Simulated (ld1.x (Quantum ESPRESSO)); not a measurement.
U (Z = 92): RRKJ pseudisation with LDA (PZ), scalar-relativistic reference atom.

The input file (ld1.x (Quantum ESPRESSO) 7.5):

```
&input
   title='U', zed=92., rel=1, dft='PZ', iswitch=3,
   config='[Rn] 5f3 6d1 7s2 7p0',
   nld=4, rlderiv=4.55, eminld=-6.0, emaxld=5.0, deld=0.02
 /
 &inputp
   pseudotype=2, tm=.false., lloc=0,
   nlcc=.true., new_core_ps=.true., rcore=1.40,
   file_pseudopw='U.UPF', file_wfcaegen='ae.wfc', file_wfcncgen='nc.wfc', file_beta='beta', file_chi='chi'
 /
4
6P  2  1   6.00   0.00  2.70  2.70  0.0
6D  3  2   1.00   0.00  4.20  4.20  0.0
5F  4  3   3.00   0.00  1.55  1.55  0.0
6S  1  0   2.00   0.00  1.65  1.65  0.0
 &test
   configts(1)='5f3 6s2 6p6 6d1 7s2 7p0'
 /
```

Command:

```bash
ld1.x < U.in > U.out
```

Output (shortened: banner, matrices, multipoles, cross overlaps and the repeated all-electron block are left out):

```
Program LD1 v.7.5
     --------------------------- All-electron run ----------------------------

     U
     scalar relativistic calculation

     atomic number is 92.00
     dft =PZ   lsd =0 sic =0 latt =0  beta=0.20 tr2=1.0E-14
     Exchange-correlation= PZ
                           (   1   1   0   0   0   0   0)
     mesh =1291 r(mesh) =  99.80432 a.u. xmin = -7.00 dx = 0.01250
     1 Ry =  13.60569312 eV, c = 137.03599908

     n l     nl                  e(Ry)          e(Ha)          e(eV)
     1 0     1S 1( 2.00)     -8527.6531     -4263.8266   -116024.6317
     2 0     2S 1( 2.00)     -1594.5441      -797.2720    -21694.8771
     2 1     2P 1( 6.00)     -1324.3371      -662.1685    -18018.5239
     3 0     3S 1( 2.00)      -402.5682      -201.2841     -5477.2188
     3 1     3P 1( 6.00)      -327.6114      -163.8057     -4457.3799
     4 0     4S 1( 2.00)      -102.5234       -51.2617     -1394.9014
     4 1     4P 1( 6.00)       -78.0480       -39.0240     -1061.8976
     3 2     3D 1(10.00)      -262.7191      -131.3596     -3574.4759
     5 0     5S 1( 2.00)       -22.8131       -11.4066      -310.3882
     5 1     5P 1( 6.00)       -15.2266        -7.6133      -207.1690
     4 2     4D 1(10.00)       -53.4810       -26.7405      -727.6463
     6 0     6S 1( 2.00)        -3.5342        -1.7671       -48.0851
     5 2     5D 1(10.00)        -7.2765        -3.6383       -99.0021
     4 3     4F 1(14.00)       -27.4216       -13.7108      -373.0902
     6 1     6P 1( 6.00)        -1.7175        -0.8588       -23.3682
     5 3     5F 1( 3.00)        -0.2561        -0.1281        -3.4846
     6 2     6D 1( 1.00)        -0.1819        -0.0909        -2.4746
     7 0     7S 1( 2.00)        -0.3237        -0.1618        -4.4036
     7 1     7P 1( 0.00)        -0.0900        -0.0450        -1.2248

     final scf error:  9.8E-15 reached in  24 iterations

     Etot =  -55930.221711 Ry,  -27965.110856 Ha, -760969.432907 eV

     Ekin =   65848.613030 Ry,   32924.306515 Ha,  895916.021457 eV
     Encl = -141684.364734 Ry,  -70842.182367 Ha,-1927713.986897 eV
     Eh   =   20821.579736 Ry,   10410.789868 Ha,  283292.024226 eV
     Exc  =    -916.049743 Ry,    -458.024872 Ha,  -12463.491693 eV

     normalization and overlap integrals

     s(1S/1S) =  1.000000  <r> =   0.0136  <r2> =    0.0003  r(max) =   0.0082
     s(2S/2S) =  1.000000  <r> =   0.0573  <r2> =    0.0039  r(max) =   0.0481
     s(2P/2P) =  1.000000  <r> =   0.0534  <r2> =    0.0035  r(max) =   0.0414
     s(3S/3S) =  1.000000  <r> =   0.1479  <r2> =    0.0250  r(max) =   0.1375
     s(3P/3P) =  1.000000  <r> =   0.1522  <r2> =    0.0269  r(max) =   0.1392
     s(4S/4S) =  1.000000  <r> =   0.3203  <r2> =    0.1157  r(max) =   0.3060
     s(4P/4P) =  1.000000  <r> =   0.3452  <r2> =    0.1353  r(max) =   0.3257
     s(3D/3D) =  1.000000  <r> =   0.1384  <r2> =    0.0224  r(max) =   0.1140
     s(5S/5S) =  1.000000  <r> =   0.6664  <r2> =    0.4964  r(max) =   0.6317
     s(5P/5P) =  1.000000  <r> =   0.7511  <r2> =    0.6332  r(max) =   0.7070
     s(4D/4D) =  1.000000  <r> =   0.3582  <r2> =    0.1476  r(max) =   0.3298
     s(6S/6S) =  1.000000  <r> =   1.4689  <r2> =    2.4106  r(max) =   1.3542
     s(5D/5D) =  1.000000  <r> =   0.8834  <r2> =    0.8864  r(max) =   0.8011
     s(4F/4F) =  1.000000  <r> =   0.3547  <r2> =    0.1473  r(max) =   0.2839
     s(6P/6P) =  1.000000  <r> =   1.8206  <r2> =    3.7350  r(max) =   1.6132
     s(5F/5F) =  1.000000  <r> =   1.4990  <r2> =    2.8583  r(max) =   1.0679
     s(6D/6D) =  1.000000  <r> =   3.2675  <r2> =   12.8132  r(max) =   2.4066
     s(7S/7S) =  1.000000  <r> =   4.0290  <r2> =   18.3487  r(max) =   3.4581
     s(7P/7P) =  1.000000  <r> =   5.9685  <r2> =   40.8031  r(max) =   4.9690

     ------------------------ End of All-electron run ------------------------

     --------------------- Generating NC pseudopotential ---------------------

      Generating local pot.: lloc=0, matching radius rcloc =   1.6500

      Computing core charge for nlcc:

       r > 1.41 : true rho core
      Core charge pseudized with two Bessel functions
      Integrated core pseudo-charge :  18.94

      Wfc   6P  rcut= 2.727  Estimated cut-off energy=       24.77 Ry
      This function has    0 nodes for 0 < r <    2.727

      Wfc   6D  rcut= 4.171  Estimated cut-off energy=       13.52 Ry
      This function has    0 nodes for 0 < r <    4.171

      Wfc   5F  rcut= 1.535  Estimated cut-off energy=      125.30 Ry
      This function has    0 nodes for 0 < r <    1.535

     ------------------- End of pseudopotential generation -------------------

     Computing logarithmic derivative in   4.52438
     Message from routine compute phi:
     negative determinant

      ld=  -0.748437 f2ae  1.198152 faenor  0.650723
     Message from routine compute phi:
     negative determinant

      ld=  -0.110905 f2ae -0.155238 faenor  0.472673
     Computing logarithmic derivative in   4.52438
     Computing the partial wave expansion
       no projector for channel:   0
     R is outside the sphere for l=    1 j= 0.00
     R is outside the sphere for l=    2 j= 0.00
     R is outside the sphere for l=    3 j= 0.00

     ---------------------- Testing the pseudopotential ----------------------

     U
     scalar relativistic calculation

     atomic number is 92.00   valence charge is 14.00
     dft =PZ   lsd =0 sic =0 latt =0  beta=0.20 tr2=1.0E-14
     mesh =1291 r(mesh) =  99.80432 xmin = -7.00 dx = 0.01250

     n l     nl             e AE (Ry)        e PS (Ry)    De AE-PS (Ry)
     4 3     5F   1( 3.00)       -0.25611       -0.25611       -0.00000
     1 0     6S   1( 2.00)       -3.53419       -3.53421        0.00002
     2 1     6P   1( 6.00)       -1.71753       -1.71753       -0.00000
     3 2     6D   1( 1.00)       -0.18188       -0.18188        0.00000
     2 0     7S   1( 2.00)       -0.32366       -0.33038        0.00672  !
     3 1     7P   1( 0.00)       -0.09002       -0.09299        0.00297

     eps = 9.6E-16  iter =  4

     Etot =  -55930.221711 Ry,  -27965.110856 Ha, -760969.432907 eV
     Etotps =  -141.532897 Ry,     -70.766449 Ha,   -1925.653168 eV

     Ekin =      47.058769 Ry,      23.529384 Ha,     640.267166 eV
     Encl =    -204.925474 Ry,    -102.462737 Ha,   -2788.153110 eV
     Ehrt =      87.587818 Ry,      43.793909 Ha,    1191.692975 eV
     Ecxc =     -54.222051 Ry,     -27.111026 Ha,    -737.728587 eV
     (Ecc =     -37.214792 Ry,     -18.607396 Ha,    -506.333045 eV)
     Epseu=     -17.031959 Ry,      -8.515980 Ha,    -231.731613 eV

     ---------------------- End of pseudopotential test ----------------------
```

ld1.x takes every shell without a wave as core, so the model core holds the 7s electrons as well and exchange and correlation see them twice. This cancels in the reference configuration, but the file is broken for other ones, and its errors say nothing about a proper core correction.

Generation and configuration tests took about 8.7 s on one core of a shared server CPU.

Transferability test of the new file with ld1.x, input:

```
&input
   title='U', zed=92., rel=1, dft='PZ', iswitch=2,
   config='[Rn] 5f3 6d1 7s2 7p0'
 /
 &test
   file_pseudo='U.UPF', nconf=10,
   configts(1)='5f3 6s2 6p6 6d1 7s2 7p0',
   configts(2)='5f3 6s2 6p6 6d1 7s1 7p0',
   configts(3)='5f3 6s2 6p6 6d1 7s0 7p0',
   configts(4)='5f3 6s2 6p6 6d0 7s0 7p0',
   configts(5)='5f3 6s2 6p6 6d1 7s0 7p1',
   configts(6)='5f2 6s2 6p6 6d2 7s1 7p0',
   configts(7)='5f3 6s2 6p6 6d1 7s1 7p1',
   configts(8)='5f4 6s2 6p6 6d0 7s1 7p0',
   configts(9)='5f3 6s2 6p6 6d1 7s2 7p0', lsdts(9)=1,
   configts(10)='5f3 6s2 6p6 6d1 7s1 7p0', lsdts(10)=1
 /
```

```bash
ld1.x < U.test.in > U.test.out
```

Pseudopotential blocks of its output, shortened (energy terms left out; the distinct warnings before each block abridged to one line each):

```
     ---------------------- Testing the pseudopotential ----------------------

     n l     nl             e AE (Ry)        e PS (Ry)    De AE-PS (Ry)
     4 3     5F   1( 3.00)       -0.25611       -0.25611       -0.00000
     1 0     6S   1( 2.00)       -3.53419       -3.53421        0.00002
     2 1     6P   1( 6.00)       -1.71753       -1.71753       -0.00000
     3 2     6D   1( 1.00)       -0.18188       -0.18188        0.00000
     2 0     7S   1( 2.00)       -0.32366       -0.33038        0.00672  !
     3 1     7P   1( 0.00)       -0.09002       -0.09299        0.00297

     eps = 6.9E-16  iter = 12

     Etot =  -55930.221712 Ry,  -27965.110856 Ha, -760969.432908 eV
     Etotps =  -141.532896 Ry,     -70.766448 Ha,   -1925.653152 eV

     ---------------------- End of pseudopotential test ----------------------

          Warning: convergence not achieved
     Warning: n=1, l=0 expected 0 nodes, found 1
     Warning: n=2, l=0 expected 1 nodes, found 0
     Warning: n=2, l=1 expected 0 nodes, found 1
     ---------------------- Testing the pseudopotential ----------------------

     n l     nl             e AE (Ry)        e PS (Ry)    De AE-PS (Ry)
     4 3     5F   1( 3.00)       -0.70487       -0.00000       -0.70487  !
     1 0     6S   1( 2.00)       -3.98599       -0.00000       -3.98599  !
     2 1     6P   1( 6.00)       -2.16804       -0.01362       -2.15442  !
     3 2     6D   1( 1.00)       -0.59521       -0.00000       -0.59521  !
     2 0     7S   1( 1.00)       -0.70344       -0.00009       -0.70335  !
     3 1     7P   1( 0.00)       -0.40347       -0.40347        0.00000

     eps = 2.7E-01  iter =201

     Etot =  -55929.712268 Ry,  -27964.856134 Ha, -760962.501572 eV
     Etotps =   -40.303903 Ry,     -20.151951 Ha,    -548.362531 eV
     dEtot_ae =       0.509444 Ry
     dEtot_ps =     101.228993 Ry,   Delta E=    -100.719550 Ry

     ---------------------- End of pseudopotential test ----------------------

          ---------------------- Testing the pseudopotential ----------------------

     n l     nl             e AE (Ry)        e PS (Ry)    De AE-PS (Ry)
     4 3     5F   1( 3.00)       -1.21828       -1.24886        0.03059  !
     1 0     6S   1( 2.00)       -4.50409       -4.53262        0.02854  !
     2 1     6P   1( 6.00)       -2.68168       -2.70818        0.02650  !
     3 2     6D   1( 1.00)       -1.05927       -1.09156        0.03229  !
     2 0     7S   1( 0.00)       -1.11455       -0.51088       -0.60367  !
     3 1     7P   1( 0.00)       -0.74719       -0.81791        0.07072  !

     eps = 1.3E-15  iter = 10

     Etot =  -55928.804880 Ry,  -27964.402440 Ha, -760950.155939 eV
     Etotps =  -140.059149 Ry,     -70.029575 Ha,   -1905.601807 eV
     dEtot_ae =       1.416831 Ry
     dEtot_ps =       1.473747 Ry,   Delta E=      -0.056916 Ry

     ---------------------- End of pseudopotential test ----------------------

          ---------------------- Testing the pseudopotential ----------------------

     n l     nl             e AE (Ry)        e PS (Ry)    De AE-PS (Ry)
     4 3     5F   1( 3.00)       -1.90795       -1.92639        0.01844  !
     1 0     6S   1( 2.00)       -5.20349       -5.22078        0.01729  !
     2 1     6P   1( 6.00)       -3.36152       -3.38062        0.01910  !
     3 2     6D   1( 0.00)       -1.65026       -1.68551        0.03525  !
     2 0     7S   1( 0.00)       -1.61332       -0.48973       -1.12358  !
     3 1     7P   1( 0.00)       -1.16340       -1.28020        0.11680  !

     eps = 2.3E-15  iter = 10

     Etot =  -55927.455294 Ry,  -27963.727647 Ha, -760931.793874 eV
     Etotps =  -138.675060 Ry,     -69.337530 Ha,   -1886.770310 eV
     dEtot_ae =       2.766418 Ry
     dEtot_ps =       2.857836 Ry,   Delta E=      -0.091418 Ry

     ---------------------- End of pseudopotential test ----------------------

          ---------------------- Testing the pseudopotential ----------------------

     n l     nl             e AE (Ry)        e PS (Ry)    De AE-PS (Ry)
     4 3     5F   1( 3.00)       -0.80119       -0.80883        0.00765  !
     1 0     6S   1( 2.00)       -4.08493       -4.09151        0.00658  !
     2 1     6P   1( 6.00)       -2.26436       -2.27039        0.00603  !
     3 2     6D   1( 1.00)       -0.67070       -0.67936        0.00867  !
     2 0     7S   1( 0.00)       -0.76333       -0.78548        0.02215  !
     3 1     7P   1( 1.00)       -0.45598       -0.47244        0.01645  !

     eps = 4.7E-15  iter = 11

     Etot =  -55929.409441 Ry,  -27964.704720 Ha, -760958.381403 eV
     Etotps =  -140.701227 Ry,     -70.350613 Ha,   -1914.337715 eV
     dEtot_ae =       0.812271 Ry
     dEtot_ps =       0.831669 Ry,   Delta E=      -0.019399 Ry

     ---------------------- End of pseudopotential test ----------------------

          ---------------------- Testing the pseudopotential ----------------------

     n l     nl             e AE (Ry)        e PS (Ry)    De AE-PS (Ry)
     4 3     5F   1( 2.00)       -0.93881       -0.96441        0.02560  !
     1 0     6S   1( 2.00)       -4.20191       -4.22414        0.02223  !
     2 1     6P   1( 6.00)       -2.33036       -2.35571        0.02534  !
     3 2     6D   1( 2.00)       -0.66796       -0.67485        0.00689  !
     2 0     7S   1( 1.00)       -0.74321       -0.77112        0.02791  !
     3 1     7P   1( 0.00)       -0.42331       -0.45254        0.02923  !

     eps = 7.8E-15  iter = 20

     Etot =  -55929.520176 Ry,  -27964.760088 Ha, -760959.888029 eV
     Etotps =  -140.809983 Ry,     -70.404991 Ha,   -1915.817415 eV
     dEtot_ae =       0.701536 Ry
     dEtot_ps =       0.722913 Ry,   Delta E=      -0.021378 Ry

     ---------------------- End of pseudopotential test ----------------------

          ---------------------- Testing the pseudopotential ----------------------

     n l     nl             e AE (Ry)        e PS (Ry)    De AE-PS (Ry)
     4 3     5F   1( 3.00)       -0.35730       -0.35368       -0.00362
     1 0     6S   1( 2.00)       -3.63774       -3.63375       -0.00399
     2 1     6P   1( 6.00)       -1.81968       -1.81569       -0.00399
     3 2     6D   1( 1.00)       -0.26203       -0.25927       -0.00275
     2 0     7S   1( 1.00)       -0.38836       -0.39400        0.00564  !
     3 1     7P   1( 1.00)       -0.13840       -0.13694       -0.00146

     eps = 2.8E-15  iter = 16

     Etot =  -55929.980581 Ry,  -27964.990290 Ha, -760966.152154 eV
     Etotps =  -141.285879 Ry,     -70.642939 Ha,   -1922.292307 eV
     dEtot_ae =       0.241131 Ry
     dEtot_ps =       0.247018 Ry,   Delta E=      -0.005887 Ry

     ---------------------- End of pseudopotential test ----------------------

          Warning: convergence not achieved
     ---------------------- Testing the pseudopotential ----------------------

     n l     nl             e AE (Ry)        e PS (Ry)    De AE-PS (Ry)
     4 3     5F   1( 4.00)       -0.50095       -0.00000       -0.50095  !
     1 0     6S   1( 2.00)       -3.78669       -0.00000       -3.78669  !
     2 1     6P   1( 6.00)       -2.01522       -0.00002       -2.01520  !
     3 2     6D   1( 0.00)       -0.52529       -0.52529        0.00000
     2 0     7S   1( 1.00)       -0.66065       -0.00001       -0.66065  !
     3 1     7P   1( 0.00)       -0.38020       -0.38020        0.00000

     eps = 1.3E-02  iter =201

     Etot =  -55929.755417 Ry,  -27964.877708 Ha, -760963.088647 eV
     Etotps =   -40.513130 Ry,     -20.256565 Ha,    -551.209219 eV
     dEtot_ae =       0.466295 Ry
     dEtot_ps =     101.019766 Ry,   Delta E=    -100.553471 Ry

     ---------------------- End of pseudopotential test ----------------------

          Warning: convergence not achieved
     ---------------------- Testing the pseudopotential ----------------------

     n l     nl             e AE (Ry)        e PS (Ry)    De AE-PS (Ry)
     4 3     5F   1( 3.00)       -0.29685       -0.00044       -0.29641  !
     1 0     6S   1( 1.00)       -3.57760       -0.00000       -3.57760  !
     2 1     6P   1( 3.00)       -1.75566       -0.26335       -1.49231  !
     3 2     6D   1( 1.00)       -0.20382       -0.00387       -0.19994  !
     2 0     7S   1( 1.00)       -0.33827       -0.00004       -0.33823  !
     3 1     7P   1( 0.00)       -0.09595       -0.09595        0.00000
     4 3     5F   2( 0.00)       -0.18488       -0.18488        0.00000
     1 0     6S   2( 1.00)       -3.45919       -0.00000       -3.45919  !
     2 1     6P   2( 3.00)       -1.65225       -0.21928       -1.43296  !
     3 2     6D   2( 0.00)       -0.14638       -0.14638        0.00000
     2 0     7S   2( 1.00)       -0.29998       -0.00003       -0.29995  !
     3 1     7P   2( 0.00)       -0.08023       -0.08023        0.00000

     eps = 1.7E-01  iter =201

     Etot =  -55930.320094 Ry,  -27965.160047 Ha, -760970.771469 eV
     Etotps =   -41.665196 Ry,     -20.832598 Ha,    -566.883864 eV
     dEtot_ae =      -0.098382 Ry
     dEtot_ps =      99.867701 Ry,   Delta E=     -99.966083 Ry

     ---------------------- End of pseudopotential test ----------------------

          ---------------------- Testing the pseudopotential ----------------------

     n l     nl             e AE (Ry)        e PS (Ry)    De AE-PS (Ry)
     4 3     5F   1( 3.00)       -0.74901       -0.76589        0.01688  !
     1 0     6S   1( 1.00)       -4.03138       -4.04824        0.01687  !
     2 1     6P   1( 3.00)       -2.20975       -2.22378        0.01403  !
     3 2     6D   1( 1.00)       -0.63074       -0.64029        0.00955  !
     2 0     7S   1( 1.00)       -0.73513       -0.75492        0.01980  !
     3 1     7P   1( 0.00)       -0.42367       -0.44594        0.02227  !
     4 3     5F   2( 0.00)       -0.62701       -0.63347        0.00646  !
     1 0     6S   2( 1.00)       -3.90696       -3.91165        0.00470
     2 1     6P   2( 3.00)       -2.09427       -2.10203        0.00776  !
     3 2     6D   2( 0.00)       -0.52700       -0.55424        0.02724  !
     2 0     7S   2( 0.00)       -0.63722       -0.19117       -0.44605  !
     3 1     7P   2( 0.00)       -0.35369       -0.40321        0.04952  !

     eps = 2.6E-15  iter = 11

     Etot =  -55929.849955 Ry,  -27964.924977 Ha, -760964.374902 eV
     Etotps =  -141.145034 Ry,     -70.572517 Ha,   -1920.376018 eV
     dEtot_ae =       0.371757 Ry
     dEtot_ps =       0.387862 Ry,   Delta E=      -0.016106 Ry

     ---------------------- End of pseudopotential test ----------------------
```
